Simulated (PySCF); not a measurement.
Isomers of C6H7NO2, mass 125.048 u with the commonest isotopes. Theory: PBE0/def2-SVPD in PySCF (dipole) on a GFN2-xTB geometry, gas phase. One conformer each, none proved a minimum here; rigid rotors.

Task: Order these by rotational constant C, smallest first.
A. `[CH3:1][O:2][c:3]1[cH:4][cH:5][cH:6][cH:7][n+:8]1[O-:9]` with C1–O2–C3–C4 180°
B. `[CH3:1][O:2][c:3]1[cH:4][c:5]([OH:6])[cH:7][cH:8][n:9]1` with C1–O2–C3–C4 180°, C4–C5–O6–H 0°
C. `[NH2:1][C:2](=[O:3])[C@@H:4]1[CH:5]=[CH:6][C:7](=[O:8])[CH2:9]1` with H–N1–C2–O3 -1° and 179°, N1–C2–C4–C5 -72°

Result: B (902.1 MHz), C (944.8 MHz), A (1045 MHz).

Task: Order these by dipole moment, smallest first.
A. `[CH3:1][O:2][c:3]1[cH:4][cH:5][cH:6][cH:7][n+:8]1[O-:9]` with C1–O2–C3–C4 180°
B. `[CH3:1][O:2][c:3]1[cH:4][c:5]([OH:6])[cH:7][cH:8][n:9]1` with C1–O2–C3–C4 180°, C4–C5–O6–H 0°
C. `[NH2:1][C:2](=[O:3])[C@@H:4]1[CH:5]=[CH:6][C:7](=[O:8])[CH2:9]1` with H–N1–C2–O3 -1° and 179°, N1–C2–C4–C5 -72°

Result: B (1.16 D), A (2.67 D), C (6.60 D).

Task: Order these by rotational constant B, largest first.
A. `[CH3:1][O:2][c:3]1[cH:4][c:5]([OH:6])[cH:7][cH:8][n:9]1` with C1–O2–C3–C4 180°, C4–C5–O6–H 0°
B. `[CH3:1][O:2][c:3]1[cH:4][cH:5][cH:6][cH:7][n+:8]1[O-:9]` with C1–O2–C3–C4 180°
C. `[NH2:1][C:2](=[O:3])[C@@H:4]1[CH:5]=[CH:6][C:7](=[O:8])[CH2:9]1` with H–N1–C2–O3 -1° and 179°, N1–C2–C4–C5 -72°

Result: B (1508 MHz), A (1163 MHz), C (1097 MHz).

```json
{"SMILES": "COc1cccc[n+]1[O-]", "point group": "Cs", "Ia (u·Å²)": "151.74", "Ib (u·Å²)": "335.14", "Ic (u·Å²)": "483.70", "κ": "-0.59", "μa (D)": "1.84", "μb (D)": "1.94", "μc (D)": "0.00"}
{"SMILES": "COc1cc(O)ccn1", "point group": "Cs", "Ia (u·Å²)": "128.89", "Ib (u·Å²)": "434.51", "Ic (u·Å²)": "560.22", "κ": "-0.83", "μa (D)": "0.16", "μb (D)": "1.14", "μc (D)": "0.00"}
{"SMILES": "NC(=O)[C@@H]1C=CC(=O)C1", "point group": "C1", "Ia (u·Å²)": "130.57", "Ib (u·Å²)": "460.77", "Ic (u·Å²)": "534.90", "κ": "-0.90", "μa (D)": "4.32", "μb (D)": "4.55", "μc (D)": "2.04"}
```

Time and hardware: 3 timed runs behind this (TDDFT PBE0/def2-SVPD; inputs of 16 atoms) needed 24 to 53 s of wall time each, on one thread of various AMD EPYC, Arm Neoverse and Intel Xeon processors. The hosts were shared with other jobs.
